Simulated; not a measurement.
Al(H)(Me)2(OH2) (C₂H₉AlO), SMILES O.[CH3][AlH][CH3] (of its parts, which are bonded in the computed structure), neutral, multiplicity 1.

Geometry: ωB97X-D3(BJ)/def2-SVP. The structure was generated by enumeration; whether it is a known compound was not checked.

Two levels are set side by side: PBE/def2-SVPD and PBE0/def2-SVPD. Energy differences of separate SCF runs at the same geometry; the states with an electron removed or added have multiplicity 2 and 2. Differences are taken from unrounded values.

```json
[
 {"quantity": "vertical ionisation energy (eV)", "PBE0": "9.12"},
 {"quantity": "vertical singlet–triplet gap (eV)", "PBE0": "5.73"}
]
```

What does PBE give, and how far is it from PBE0? (The exact figures need the calculation; the answer reports its results.)


```
quantity                            PBE  PBE minus PBE0
---------------------------------  ----  --------------
vertical ionisation energy (eV)    8.84           -0.28
vertical singlet–triplet gap (eV)  5.20           -0.52
```
